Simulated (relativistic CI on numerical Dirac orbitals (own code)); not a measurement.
## Level scheme of Es⁶³⁺

These numbers are calculated, not measured: Dirac-Coulomb-Breit CI, orbitals from a KLI potential per configuration, model QED, unscaled Slater integrals (own radial code, finite nucleus).

CI space (outside the closed core [Ar] 3d10): 4s²4p⁶, 4s²4p⁵4d, 4s²4p⁵4f, 4s4p⁶4d, 4s4p⁶4f, 4s²4p⁵5s, 4p⁶4d4f, 4p⁶4d², 4p⁵4d³, 4p⁵4d²4f, 4p⁵4d²5s, 4p⁶4f², 4p⁵4d4f², 4p⁵4f³, 4p⁵4f²5s. Double excitations out of closed p, d and f shells are left out; levels of such configurations are missing from the list, as are those of other unlisted configurations, and high levels can miss mixing partners.

```tsv
No.	Configuration	Term	J	E (Ry)	%	Landé g	Lifetime (s)
1	4s²4p⁶	¹S	0	0.0000	100		
2	4s²4p⁵4d	³P°	0	17.6542	100		
3	4s²4p⁵4d	³P°	1	18.3238	64	1.142	3.01e-11
4	4s²4p⁵4d	³F°	3	18.4983	55	1.059	1.88e-02
5	4s²4p⁵4d	³D°	2	18.6719	53	1.062	1.69e-03
6	4s²4p⁵4d	³F°	4	24.6361	100	1.240	2.99e-07
7	4s²4p⁵4d	¹D°	2	24.9257	47	1.200	2.38e-07
8	4s²4p⁵4d	³D°	3	25.5180	70	1.226	2.20e-07
9	4s²4p⁵4d	¹P°	1	27.4991	57	0.997	3.17e-13
10	4s²4p⁵4f	³D	1	46.1281	99	0.491	9.30e-13
11	4s²4p⁵4f	³G	4	46.7853	55	1.027	7.74e-13
12	4s²4p⁵4f	³D	2	46.7932	59	0.958	8.40e-13
13	4s²4p⁵4f	³F	3	47.1655	52	0.994	7.39e-13
14	4s²4p⁵4f	³G	5	48.5373	100	1.191	1.23e-12
15	4s²4p⁵4f	¹F	3	48.8838	45	1.130	1.26e-12
16	4s²4p⁵4f	³F	4	49.3035	70	1.170	1.18e-12
17	4s²4p⁵4f	¹D	2	49.3737	64	0.972	1.45e-12
18	4s²4p⁵4d	³F°	2	51.5720	74	0.757	9.65e-10
19	4s²4p⁵4d	³D°	1	53.7288	45	0.832	6.52e-14
20	4s²4p⁵4d	³P°	2	58.2139	46	1.274	9.34e-10
21	4s²4p⁵4d	³F°	3	58.4997	43	1.101	7.85e-10
22	4s4p⁶4d	³D	1	66.1328	99	0.490	6.66e-14
23	4s4p⁶4d	³D	2	66.4974	68	1.101	7.02e-14
24	4s4p⁶4d	³D	3	72.4803	98	1.320	7.31e-14
25	4s4p⁶4d	¹D	2	73.4227	68	1.043	7.19e-14
26	4s²4p⁵4f	³G	3	80.0237	73	0.817	7.66e-13
27	4s²4p⁵4f	³F	2	80.7907	44	0.880	6.86e-13
28	4s²4p⁵4f	³D	3	82.1995	52	1.194	7.68e-13
29	4s²4p⁵4f	³G	4	82.2437	41	1.075	1.24e-12
30	4s4p⁶4f	³F°	2	94.4638	100	0.658	6.89e-14
```

Energies count from the lowest computed level; ° marks odd parity; lifetimes are radiative, by E1, M1, E2, M2, E3 decay to levels of this space only; some are left blank where a channel outside the calculation adds to the decay or the decay crosses a small, uncertain gap.

The mean weight of the leading LS term, summed over parents, in these 30 levels is 68 %, and that of the leading jj configuration (from the same eigenvectors) 99 %, so jj coupling describes them better and the LS labels are nominal.

At this charge energies of transitions that change n are usually good to better than 1 %, and those within a shell (Δn = 0) to a few per cent.

LS names give the leading component of a level, which can be under half, so a name can repeat, a term be missing and a line seem to break the LS rules.

The run behind this took 1 s (wall time) on one thread of Intel Xeon 6975P-C (Granite Rapids). The host was shared, so the time is rough.
